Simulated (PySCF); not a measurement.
# Computed properties of Ga(Cl)(OH)2(SH2) (ClGaH4O2S), SMILES S.[OH][Ga]([OH])[Cl] (of its parts, which are bonded in the computed structure), neutral, multiplicity 1

Ga(Cl)(OH)2(SH2) (ClGaH4O2S), SMILES S.[OH][Ga]([OH])[Cl] (of its parts, which are bonded in the computed structure), neutral, multiplicity 1. Geometry optimised at B3LYP-D3(BJ)/def2-SVP. The structure was generated by enumeration; whether it is a known compound was not checked. The values are those of a single conformer. All values are computed for the isolated molecule unless a solvent is named; none is compared with measurement here.

**Structure.** The optimised structure has Cs symmetry. All 21 harmonic modes at B3LYP-D3(BJ)/def2-SVP (PySCF) are real, so it is a minimum.

**Vibrations.** The strongest infrared lines (harmonic, unscaled, degenerate partners summed) lie at 841 cm⁻¹ (144 km/mol, H 90 %, O 9 %), 708 cm⁻¹ (128 km/mol, O 75 %, Ga 23 %), 238 cm⁻¹ (103 km/mol, H 74 %, S 17 %). The softest mode is at 37 cm⁻¹ and the zero-point energy is 28.3 kcal/mol.

**Electronic structure.** B3LYP/def2-TZVP (PySCF) places the frontier levels at -8.19 and -0.81 eV, a gap of 7.38 eV, and gives a dipole moment of 2.26 D and a mean polarisability of 66.7 bohr³. PBE/def2-TZVP (PySCF) at the same geometry gives -6.85 and -1.46 eV, so its gap is 1.99 eV narrower. An orbital gap is neither the optical nor the fundamental gap.

**Excitations.** TDA-M06-2X/def2-SVPD (PySCF) has S1 at 6.71 eV (185 nm, f = 0.000, dark); the most intense of the 10 singlets computed lies at 8.03 eV (f = 0.27). T1 (TDA) is at 6.39 eV, 0.32 eV under S1. TDA-PBE/def2-SVPD (PySCF) puts S1 at 5.39 eV. No vertical singlet excitation falls in the visible range (under 3.1 eV).

**NMR.** GIAO shifts at B3LYP/pcSseg-1 (PySCF) (non-relativistic, atoms alike by connectivity averaged): ¹H from 1.9 to 3.4 ppm against TMS. Without spin–orbit terms, shifts of atoms bonded to Cl or Br come out too high.
